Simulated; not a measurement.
Calculated with an electronic-structure code (gas phase, PBE0-D4/def2-TZVP geometries, no zero-point term in ΔE). CBS: MP2 limit from def2 TZ/QZ plus the TZ coupled-cluster correction, frozen cores. DFT in def2-TZVPP. B3LYP here is the variant with VWN-RPA as its local correlation; programs differ in this. Elements past krypton have def2 core potentials. For Sn outer-core shells are correlated without core-valence functions, which leaves a few kJ/mol of doubt a bond. One conformer a species, not always the lowest.

Consider the formal exchange of groups at a C–C bond: `CBC(C)C` + `C=[N][SnH3]` → `C=[N][SnH2][CH3]` + `CBCC`.

`CBC(C)C`:

Cartesian coordinates in Å:
```
C 0.892 1.844 -0.753
B -0.276 1.117 -0.024
C -0.520 -0.430 -0.005
C 0.597 -1.304 -0.560
C -0.996 -0.928 1.362
H 1.258 2.707 -0.187
H 1.735 1.215 -1.045
H 0.469 2.275 -1.673
H -1.111 1.798 0.518
H -1.390 -0.514 -0.685
H 0.887 -1.004 -1.570
H 0.300 -2.357 -0.600
H 1.491 -1.244 0.068
H -1.837 -0.340 1.735
H -1.306 -1.976 1.317
H -0.193 -0.861 2.103
```

`C=[N][SnH3]`:

Cartesian coordinates in Å:
```
C 0.457 1.484 -0.479
N 0.449 0.302 -0.908
Sn -0.321 -1.190 0.280
H 0.867 2.286 -1.109
H 0.081 1.816 0.504
H -1.613 -1.894 -0.578
H -0.850 -0.486 1.752
H 0.929 -2.318 0.538
```

`C=[N][SnH2][CH3]`:

```xyz
11

C    -2.008    0.239    1.251
N    -1.533    0.019    0.107
Sn    0.354   -0.786   -0.067
C     1.491    0.595   -1.226
H    -1.503    0.028    2.210
H    -3.010    0.680    1.349
H     0.983   -0.996    1.521
H     0.176   -2.289   -0.861
H     0.982    0.772   -2.173
H     1.582    1.539   -0.688
H     2.487    0.199   -1.423
```

`CBCC`:

```xyz
13

C    -1.002   -0.915   -1.106
B     0.113    0.173   -1.082
C     0.774    0.757    0.207
C     0.299    0.259    1.564
H    -0.505   -1.852   -1.404
H    -1.748   -0.736   -1.885
H    -1.502   -1.103   -0.154
H     0.531    0.577   -2.137
H     0.669    1.851    0.135
H     1.860    0.616    0.098
H    -0.766    0.457    1.712
H     0.836    0.737    2.387
H     0.441   -0.821    1.665
```

```tsv
level	ΔE (eV)
PBE0-D4	-0.35
B2PLYP	-0.39
PBE	-0.38
r2SCAN	-0.38
B3LYP	-0.40
HF/def2-QZVPP	-0.35
SCS-MP2/def2-QZVPP	-0.41
HF/CBS(def2)	-0.35
```

**Question.** What does CCSD(T)/CBS give? (Estimate.)

**Answer.** The calculation gave: -0.41 eV. The listed levels differ from it by 0.06, 0.02, 0.03, 0.03, 0.01, 0.06, 0.00, 0.06 eV.

Largest T1 diagnostic among the species: 0.014.

CCSD(T)/CBS has its own doubt, a few kJ/mol and more with outer-core shells, so smaller differences from it don't rank the levels.

Wall times of runs on species here (8 to 16 atoms): PBE0-D4/def2-TZVPP single point (4 runs), 2.4 to 16 s each on 2 to 4 threads; MP2/def2-QZVPP single point (4 runs), 11 to 26 s each on 2 to 4 threads, plus one NVIDIA H100 GPU for one of the runs; PBE0-D4/def2-TZVP relaxation (4 runs), 22 s to 2.2 min each on 2 to 4 threads, plus one NVIDIA H100 GPU for one of the runs; CCSD(T)/def2-TZVPP single point (4 runs), 18 s to 5.4 min each on 2 to 4 threads, plus one NVIDIA H100 GPU for one of the runs; PBE0-D4/def2-TZVP vibrational analysis (3 runs), 1.8 to 4.8 min each on 2 threads, plus one NVIDIA H100 GPU for one of the runs. They ran on Arm Neoverse V1 or Arm Neoverse V2 (where recorded). Some hosts and some GPUs were shared, and the program was a development build.
